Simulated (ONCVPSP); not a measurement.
## An odd input for ONCVPSP 4.0.1 (Co (Z = 27))

Command:

```bash
oncvpsp.x < Co.dat > Co.out
```

Input:

```
# ATOM AND REFERENCE CONFIGURATION
# atsym  z   nc   nv     iexc    psfile
  Co 27.00    4    3        4      upf
#
#   n    l    f
    1    0    2.00
    2    0    2.00
    2    1    6.00
    3    0    2.00
    3    1    6.00
    3    2    7.00
    4    0    2.00
#
# PSEUDOPOTENTIAL AND OPTIMIZATION
# lmax
    2
#
#   l,   rc,      ep,       ncon, nbas, qcut
    0    1.85    0.00    4    8    3.00
    1    1.05    0.00    3    6   14.70
    2    1.80    0.00    3    7    7.70
    3    1.50    0.03    4    7    8.20
#
# LOCAL POTENTIAL
# lloc, lpopt,  rc(5),   dvloc0
    4    5    0.75    0.00
#
# VANDERBILT-KLEINMAN-BYLANDER PROJECTORs
# l, nproj, debl
    0    1    1.20
    1    2    2.20
    2    2    2.00
    3    2    2.80
#
# MODEL CORE CHARGE
# icmod, fcfact, rcfact
    1    0.70    0.00
#
# LOG DERIVATIVE ANALYSIS
# epsh1, epsh2, depsh
   -4.00    5.00    0.02
#
# OUTPUT GRID
# rlmax, drl
    6.00    0.01
#
# TEST CONFIGURATIONS
# ncnf
    4
# nvcnf
#   n    l    f
    3
    3    1    6.00
    3    2    7.00
    4    0    1.00
#
    3
    3    1    6.00
    3    2    7.00
    4    0    0.00
#
    3
    3    1    6.00
    3    2    6.00
    4    0    0.00
#
    3
    3    1    5.00
    3    2    7.00
    4    0    2.00
#
```

This is an input that runs to its end, with one change: lmax lowered by one with the lists unchanged. The unchanged file is no sound one. Note: ghosts flagged at negative energy: s at -288.5 eV, f at -1471.7 eV; GHOST(+) flags only above 600 eV. A true bound ghost makes a file unfit for plane-wave use.

How does the run end?

The program refuses the input: "Read ERROR, input data file line 22".

```
ONCVPSP  (Optimized Norm-Conservinng Vanderbilt PSeudopotential)
scalar-relativistic version 4.0.1

Read ERROR, input data file line  22
Program will stop
```
